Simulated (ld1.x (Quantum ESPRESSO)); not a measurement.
## Cr (Z = 24): PAW pseudisation with PBEsol, scalar-relativistic reference atom.

ld1.x (Quantum ESPRESSO) 7.5 input, shortened:

```
&input
   title='Cr', zed=24., rel=1, dft='PBESOL', iswitch=3,
   config='[Ar] 3d4 4s0 4p0'
 /
 &inputp
   pseudotype=3, lpaw=.true., tm=.true., lloc=-1, rcloc=1.45,
   nlcc=.true., new_core_ps=.true.,
   which_augfun='PSQ', rmatch_augfun_nc=.true.
 /
6
3S  1  0   2.00   0.00  1.70  1.90  0.0
4S  2  0   0.00   0.00  1.70  1.90  0.0
3P  2  1   6.00   0.00  1.30  1.45  0.0
4P  3  1   0.00   0.00  1.30  1.45  0.0
3D  3  2   4.00   0.00  1.60  2.25  0.0
3D  3  2   0.00   1.45  1.60  2.25  0.0
 &test
   configts(1)='3s2 3p6 3d4 4s0 4p0'
 /
```

All-electron outer shells of the reference configuration (PBEsol, scalar-relativistic, ld1.x):

| shell | level (eV) | outermost node (bohr) | outermost maximum (bohr) |
| --- | --- | --- | --- |
| 2p | -581.68 | – | 0.20 |
| 3s | -94.88 | 0.36 | 0.78 |
| 3p | -66.31 | 0.33 | 0.80 |
| 3d | -22.81 | – | 0.82 |
| 4s | -18.42 | 1.10 | 2.36 |
| 4p | -13.23 | 1.20 | 2.78 |

Question: Is the overlap operator S = 1 + Σ q|β⟩⟨β| positive definite (Bessel basis up to 400 Ry)?

Answer: No: its lowest eigenvalue is -0.047, in the s channel, so the generalised eigenproblem breaks down once the basis is large enough.

Test run stopped at test 1 of 7 (negative rho).

The ghost test of this file was not conclusive. Its overlap operator is not positive definite in a basis up to 400 Ry (lowest eigenvalue s -0.05), so the file is unfit for use: the generalised eigenproblem breaks down once the basis is large enough, and its test numbers describe a broken file.

The calculation behind this took 2.1 s of wall time on one thread (processor not recorded).
